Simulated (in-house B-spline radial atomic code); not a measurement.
# Solving the quasi-particle equation for 6p of Th⁴⁺

Configuration [Xe] 4f14 5d10 6s2 6p6, start PBE; correlation leaves out the deepest shell. Computed with an all-electron radial atomic-structure program (B-spline basis): all electrons, scalar-relativistic (spin-free one-electron X2C), finite nucleus, each spin shell either full or empty, empty states to l = 9 with an (l + 1/2)⁻⁴ tail; G0W0 by contour deformation at full frequency.

Spin-orbit coupling, left out, splits p levels strongly here.

Spin-orbit coupling splits this shell strongly; the level is its average.

At the mean-field level ε = -55.171 eV the matrix elements are Σx = -26.282 eV, v_xc = -20.91 eV and Σc(ε) = -1.274 eV, and the slope of the correlation self-energy is dΣc/dω = -0.0612. The quasi-particle energy solves E = ε + Σx − v_xc + Σc(E).

Question: What does the linearised equation give?

Answer: Z = 1/(1 − dΣc/dω) = 1/1.0612 = 0.9423. The first-order shift is Σx − v_xc + Σc(ε) = -26.282 − (-20.91) + (-1.274) = -6.646 eV, so E ≈ ε + Z × shift = -55.171 + 0.9423 × (-6.646) = -61.434 eV.

Question: How does that compare with the full solution and with static screening?

Answer: Solving the equation at full frequency dependence gives E = -61.400 eV, where Σc = -0.857 eV and the weight is 0.930; the linearised value is off by 33 meV. Leaving Z out would give -61.817 eV. Static COHSEX puts -3.700 eV in place of Σc and gives -64.243 eV, 2.84 eV deeper.

The calculation behind this needed 5.1 s on one thread of Intel Xeon Platinum 8488C (Sapphire Rapids). The host was shared with other jobs.
